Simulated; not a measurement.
Reactions of H7NSeSi2, SMILES `[SiH3]N[SiH2][SeH]`.

Calculated with an electronic-structure code (gas phase, PBE0-D4/def2-TZVP geometries, no zero-point term in ΔE). CCSD(T)/CBS is the MP2 limit (def2-TZVPP, def2-QZVPP) plus CCSD(T) − MP2 in def2-TZVPP, frozen cores. This one scheme is used for every species. DFT in def2-TZVPP. def2 core potentials past Kr. For Br, Ga, Mg, Se, Te outer-core shells are correlated without core-valence functions, which leaves a few kJ/mol of doubt a bond. Scalar relativity is left out up to krypton. Each species was taken in one conformer, which may not be the lowest.

```json
{"reaction": "`[SiH3]N[SiH2][SeH]` + `[OH][Ga]([OH])[SH]` → `[OH][Ga]([SH])[O][SiH3]` + `N[SiH2][SeH]`", "CCSD(T)/CBS(def2) (kJ/mol)": "-45"}
{"reaction": "`[SiH3]N[SiH2][SeH]` + `C=C(C)F` → `C=C(C)[SeH]` + `F[SiH2]N[SiH3]`", "CCSD(T)/CBS(def2) (kJ/mol)": "-110"}
{"reaction": "`[SiH3]N[SiH2][SeH]` + `N#CBF` → `N#C[SiH2]N[SiH3]` + `FB[SeH]`", "CCSD(T)/CBS(def2) (kJ/mol)": "?"}
{"reaction": "`[SiH3]N[SiH2][SeH]` + `C[S][Mg][OH]` → `C[S][Mg][O][SiH3]` + `N[SiH2][SeH]`", "CCSD(T)/CBS(def2) (kJ/mol)": "-69"}
{"reaction": "`[SiH3]N[SiH2][SeH]` + `BrC1O[SiH2]1` → `[SiH3]N[SiH2]Br` + `[SeH]C1O[SiH2]1`", "CCSD(T)/CBS(def2) (kJ/mol)": "-48"}
{"reaction": "`[SiH3]N[SiH2][SeH]` + H₂Te → `[SeH][SiH2][TeH]` + `N[SiH3]`", "CCSD(T)/CBS(def2) (kJ/mol)": "3"}
{"reaction": "`[SiH3]N[SiH2][SeH]` + `OC(F)F` → `O[SiH2][SeH]` + `FC(F)N[SiH3]`", "CCSD(T)/CBS(def2) (kJ/mol)": "-23"}
{"reaction": "`[SiH3]N[SiH2][SeH]` + `C=C(S)Cl` → `[SiH3]N[SiH2]S` + `C=C(Cl)[SeH]`", "CCSD(T)/CBS(def2) (kJ/mol)": "?"}
```

Fill in the missing values. (Best estimate.)

The calculation gave: `[SiH3]N[SiH2][SeH]` + `N#CBF` → `N#C[SiH2]N[SiH3]` + `FB[SeH]`: -8.9 kJ/mol; `[SiH3]N[SiH2][SeH]` + `C=C(S)Cl` → `[SiH3]N[SiH2]S` + `C=C(Cl)[SeH]`: +2.9 kJ/mol.

Largest T1 diagnostic: 0.015, for `N#CBF`.

Wall-clock times of runs on species here (3 to 11 atoms): PBE0-D4/def2-TZVPP single point (24 runs), 0.25 to 6 s each on 2 to 4 threads; PBE0-D4/def2-TZVP vibrational analysis (18 runs), 1.5 s to 3 min each on 2 to 4 threads, plus one NVIDIA H100 GPU for 2 of the runs. They ran on various AMD EPYC, Arm Neoverse and Intel Xeon processors (where recorded). Some hosts and some GPUs were shared with other jobs. The program was a development build.
